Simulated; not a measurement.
Results of a calculation; reference values are marked as such.
Th, 90 electrons, occupied as [Rn] 6d2 7s2 (the NIST ground configuration).

Level of theory: Dirac Kohn-Sham, PBE, spin-unpolarised, spherical densities, finite nucleus; open shells fill j = l - 1/2 first; Fermi nuclear charge, rms radius 5.7848 fm (a radial shooting solver on a logarithmic mesh with Libxc functionals).

Energy parts (hartree):
| part | energy |
|---|---|
| total | -26522.1397 |
| kinetic | 32072.0100 |
| electron-nucleus | -68064.1835 |
| Hartree | 9929.3545 |
| exchange-correlation | -459.3207 |

Orbitals (lengths in bohr, moments of r in powers of bohr; <r^-3> diverges for s and p1/2; r(max) is where P^2 peaks; r(90%) holds 90 % of the orbital's charge):
orbital  occ.  eigenvalue (hartree)    r(max)  r(90%)  <r^-3>   <1/r>
1s1/2       2             -4030.074  0.008453  0.0261       -   117.8
2s1/2       2             -746.5561   0.05021  0.0924       -   29.65
2p1/2       2             -720.0232   0.03602  0.0801       -   29.63
2p3/2       4             -593.8794   0.04469  0.0933   32620   22.22
3s1/2       2             -187.0657    0.1416   0.225       -   10.82
3p1/2       2             -174.8625    0.1312   0.216       -   10.73
3p3/2       4             -145.9726    0.1484   0.241    8014   8.776
3d3/2       4             -126.2426    0.1144   0.216    1422   8.678
3d5/2       6             -120.3129    0.1190   0.223    1108   8.274
4s1/2       2             -47.01007    0.3156   0.475       -   4.631
4p1/2       2             -41.52166    0.3117   0.479       -   4.524
4p3/2       4             -34.07651    0.3455   0.529    2086   3.850
4d3/2       4             -25.22274    0.3337   0.540   345.1   3.667
4d5/2       6             -23.84528    0.3436   0.556   261.9   3.526
4f5/2       6             -12.23371    0.2942   0.572   63.48   3.248
4f7/2       8             -11.88256    0.2985   0.580   59.57   3.195
5s1/2       2             -10.33558    0.6612   0.987       -   2.034
5p1/2       2              -8.24233    0.6821    1.04       -   1.923
5p3/2       4              -6.53736    0.7538    1.15   475.9   1.677
5d3/2       4              -3.46195    0.8216    1.33   64.00   1.453
5d5/2       6              -3.21086    0.8455    1.37   47.97   1.401
6s1/2       2              -1.66467     1.416    2.18       -  0.8628
6p1/2       2              -1.06196     1.548    2.47       -  0.7637
6p3/2       4              -0.77534     1.734    2.81   77.35  0.6626
7s1/2       2              -0.15899     3.544    5.97       -  0.3076
6d3/2       2              -0.11992     2.379    4.79   4.965  0.4208
6d5/2       0              -0.10117     2.491    5.09   3.489  0.3973

The highest occupied level is 6d3/2 at -3.263 eV. Summed over all electrons, <r^2> = 109.8 bohr^2, which gives a Langevin (diamagnetic) susceptibility term of -87 x 10^-6 cm^3/mol. The electron density at the nucleus is 5.217e+06 e/bohr^3. For comparison, the ionisation energy in NIST's Atomic Spectra Database is 6.307 eV (measured). In exact Kohn-Sham theory the highest level is minus the ionisation energy, but local and semilocal functionals leave it too shallow, through self-interaction and a potential that decays too fast; potentials with the right tail come closer.

Beside tabulated values, note that spin-unpolarised runs miss the spin-polarisation part of the exchange energy of open shells.

Run time: the run behind this took 8.1 s (wall time) on one thread (processor not recorded).
